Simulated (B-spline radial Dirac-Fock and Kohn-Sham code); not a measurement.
The U atom: differential elastic cross section for electrons at 11.2 keV

These are calculated numbers from an atomic code on a B-spline grid; the model is relativistic (Dirac) partial waves in the static field of the Dirac-Fock atom with Furness-McCarthy exchange, without polarisation or absorption potentials.

| θ (°) | dσ/dΩ (Å²/sr) | Sherman function |
| --- | --- | --- |
| 5 | 7.33 | 0.000 |
| 10 | 0.950 | 0.000 |
| 15 | 0.290 | 0.003 |
| 20 | 0.123 | 0.010 |
| 25 | 0.0636 | 0.012 |
| 30 | 0.0382 | 0.004 |
| 35 | 0.0251 | -0.015 |
| 40 | 0.0176 | -0.039 |
| 45 | 0.0130 | -0.058 |
| 50 | 0.0100 | -0.061 |
| 55 | 0.00796 | -0.043 |
| 60 | 0.00643 | -0.005 |
| 65 | 0.00525 | 0.050 |
| 70 | 0.00430 | 0.113 |
| 75 | 0.00352 | 0.176 |
| 80 | 0.00288 | 0.229 |
| 85 | 0.00237 | 0.259 |
| 90 | 0.00197 | 0.253 |
| 95 | 0.00168 | 0.198 |
| 100 | 0.00149 | 0.092 |
| 105 | 0.00140 | -0.048 |
| 110 | 0.00141 | -0.188 |
| 115 | 0.00151 | -0.294 |
| 120 | 0.00168 | -0.353 |
| 125 | 0.00192 | -0.369 |
| 130 | 0.00221 | -0.355 |
| 135 | 0.00253 | -0.325 |
| 140 | 0.00287 | -0.288 |
| 145 | 0.00322 | -0.247 |
| 150 | 0.00355 | -0.207 |
| 155 | 0.00386 | -0.169 |
| 160 | 0.00413 | -0.132 |
| 165 | 0.00435 | -0.097 |
| 170 | 0.00451 | -0.064 |
| 175 | 0.00462 | -0.032 |

The total elastic cross section is 1.20 Å², the first transport cross section 0.0471 Å² and the second, weighted with (3/2) sin²θ, 0.0721 Å². The mean deflection is ⟨1 − cos θ⟩ = 0.0391, and 1.2 % of the collisions scatter beyond 90°.

On this grid of angles the cross section has a minimum near 105°.

Phase shifts modulo π (rad) for κ = −1 to −5: 1.407, -0.445, 1.396, 0.430, -0.272.
